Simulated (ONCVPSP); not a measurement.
# PBEsol ONCV dataset for protactinium (Pa), scalar-relativistic all-electron reference.

- Element: Pa
- Generator: ONCVPSP 4.0.1
- Type: optimised norm-conserving Vanderbilt (ONCV)
- Functional: PBEsol
- Relativity: scalar-relativistic
- Frozen core: [Xe] 4f14 5d10
- Valence charge: 13
- Reference configuration: 5f2 6s2 6p6 6d1 7s1 (charge +1)
- Partial waves: 6s+7s: rc 2.50 bohr, ncon 4, nbas 8, qcut 4.6 1/bohr, 2 projectors; 6p: rc 1.90 bohr, ncon 3, nbas 8, qcut 5.1 1/bohr, 2 projectors, debl 0.3 Ha; 6d: rc 4.00 bohr, ncon 4, nbas 9, qcut 3.6 1/bohr, 2 projectors, debl 1.4 Ha; 5f: rc 1.80 bohr, ncon 4, nbas 9, qcut 11.4 1/bohr, 2 projectors, debl 3.5 Ha
- Local potential: polynomial inside 1.25 bohr (lpopt 4, dvloc0 4 Ha)
- Core correction: none

In the p channel the program set the typed energies aside and used -1.043, 0.250 Ha.

All-electron outer shells of the reference configuration (PBEsol, scalar-relativistic, ld1.x):

```csv
shell,level (eV),outermost node (bohr),outermost maximum (bohr)
5d,-99.02,0.43,0.82
6s,-51.71,0.80,1.39
6p,-28.39,0.91,1.65
7s,-9.16,1.79,3.41
5f,-8.30,0.45,1.11
6d,-7.84,1.10,2.40
```

Problem. Does the generator finish with these settings?

Solution. Yes, a potential is produced and its reference levels are reproduced.

Problem. Estimate the cutoffs (Ha) at which the residual kinetic energy of the hardest occupied pseudo-wave falls to 1 and 0.1 mHa per electron.

Solution. 41 Ha and 48 Ha.

Problem. What does a ghost test show?

Solution. No bound ghost flagged; GHOST(+) flagged for s at 24.8 eV, d at 159.6 eV.

Problem. Which valence shell sets the plane-wave cutoff?

Solution. 5f: 41 Ha for 1 mHa per electron, against 11 Ha for 6p.

Problem. Tests: 5f2 6s2 6p6 6d1 7s2; 5f2 6s2 6p6 6d1 7s0; 5f2 6s2 6p6 6d0 7s0; 5f2 6s2 6p6 6d1 7s0 7p1. Which has the largest error in its energy relative to the reference configuration, and how large is it?

Solution. 5f2 6s2 6p6 6d1 7s0, with -6.9 meV (all-electron minus pseudo) on +11.81 eV.

Time and hardware: the ONCVPSP run behind this took 8.2 s (wall time) on one thread (processor not recorded).
